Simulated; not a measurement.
Energy difference 2 R1 → P1, each structure at its B3LYP-D3(BJ)/def2-TZVP stationary point, reached from a drawn start (curvature not checked).
P1, F2H2 (SMILES F.F) (charge 0, multiplicity 1):
```json
[
 {"atom": "F", "x (Å)": "-0.4738", "y (Å)": "-0.0342", "z (Å)": "0.9609"},
 {"atom": "H", "x (Å)": "0.2875", "y (Å)": "0.0208", "z (Å)": "1.4884"},
 {"atom": "H", "x (Å)": "-0.1137", "y (Å)": "-0.0082", "z (Å)": "-0.8075"},
 {"atom": "F", "x (Å)": "0.3000", "y (Å)": "0.0216", "z (Å)": "-1.6419"}
]
```
R1, HF (SMILES F) (charge 0, multiplicity 1):
```xyz
2

F      0.00000     0.00000     0.46223
H      0.00000     0.00000    -0.46223
```

P less R. No zero-point or thermal terms. One arrangement of each flexible species, with no search for the lowest. No counterpoise correction.

The values were computed with an electronic-structure code. Each number belongs to the level named beside it.

### Question
Estimate the reaction energy that BHLYP/def2-TZVPPD returns for this input.

### Answer
-20 kJ/mol

### Question
Give the reaction energy at the level PBE/def2-TZVPPD.

### Answer
-20 kJ/mol

### Question
Estimate the reaction energy that HF/aug-cc-pVQZ returns for this input.

### Answer
-14 kJ/mol
